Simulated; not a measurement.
Values are calculated unless marked as measured or tabulated.
Ir LX, configuration [Ar].

Code: a radial shooting solver on a logarithmic mesh with Libxc functionals. Model: Dirac Kohn-Sham, LDA (Slater exchange, Perdew-Wang correlation), spin-unpolarised, spherical densities, finite nucleus; Fermi nuclear charge, rms radius 5.4032 fm.

Energy parts (hartree):
total: -14164.0541
kinetic: 16564.3644
electron-nucleus: -32121.1803
Hartree: 1570.5366
exchange-correlation: -177.7748

Orbitals (lengths in bohr, moments of r in powers of bohr):
[
 {"orbital": "1s1/2", "occ.": "2", "eigenvalue (hartree)": "-2954.278", "<r^4>": "4.822e-07"},
 {"orbital": "2s1/2", "occ.": "2", "eigenvalue (hartree)": "-647.6854", "<r^4>": "0.00006788"},
 {"orbital": "2p1/2", "occ.": "2", "eigenvalue (hartree)": "-628.9796", "<r^4>": "0.00004033"},
 {"orbital": "2p3/2", "occ.": "4", "eigenvalue (hartree)": "-568.2834", "<r^4>": "0.00006013"},
 {"orbital": "3s1/2", "occ.": "2", "eigenvalue (hartree)": "-252.8263", "<r^4>": "0.001929"},
 {"orbital": "3p1/2", "occ.": "2", "eigenvalue (hartree)": "-245.7251", "<r^4>": "0.001617"},
 {"orbital": "3p3/2", "occ.": "4", "eigenvalue (hartree)": "-230.0064", "<r^4>": "0.002101"},
 {"orbital": "3d3/2", "occ.": "0", "eigenvalue (hartree)": "-220.1630", "<r^4>": "0.001243"},
 {"orbital": "3d5/2", "occ.": "0", "eigenvalue (hartree)": "-216.5172", "<r^4>": "0.001345"},
 {"orbital": "4s1/2", "occ.": "0", "eigenvalue (hartree)": "-132.3505", "<r^4>": "0.02222"},
 {"orbital": "4p1/2", "occ.": "0", "eigenvalue (hartree)": "-129.2802", "<r^4>": "0.02078"},
 {"orbital": "4p3/2", "occ.": "0", "eigenvalue (hartree)": "-123.2193", "<r^4>": "0.02517"},
 {"orbital": "4f5/2", "occ.": "0", "eigenvalue (hartree)": "-114.0200", "<r^4>": "0.01247"},
 {"orbital": "4f7/2", "occ.": "0", "eigenvalue (hartree)": "-113.4583", "<r^4>": "0.01280"}
]

The highest occupied level is 3p3/2 at -6258.8 eV. Summed over all electrons, <r^2> = 0.3304 bohr^2, which gives a Langevin (diamagnetic) susceptibility term of -0.262 x 10^-6 cm^3/mol. For comparison, the ionisation energy in NIST's Atomic Spectra Database is 6315 eV (theoretical). In exact Kohn-Sham theory the highest level is minus the ionisation energy, but local and semilocal functionals leave it too shallow, through self-interaction and a potential that decays too fast; potentials with the right tail come closer. The density falls to 0.001 e/bohr^3 at r = 0.56 bohr. The electron density at the nucleus is 1.81e+06 e/bohr^3.

Timing: the run behind this took 0.06 s on one thread (processor not recorded).
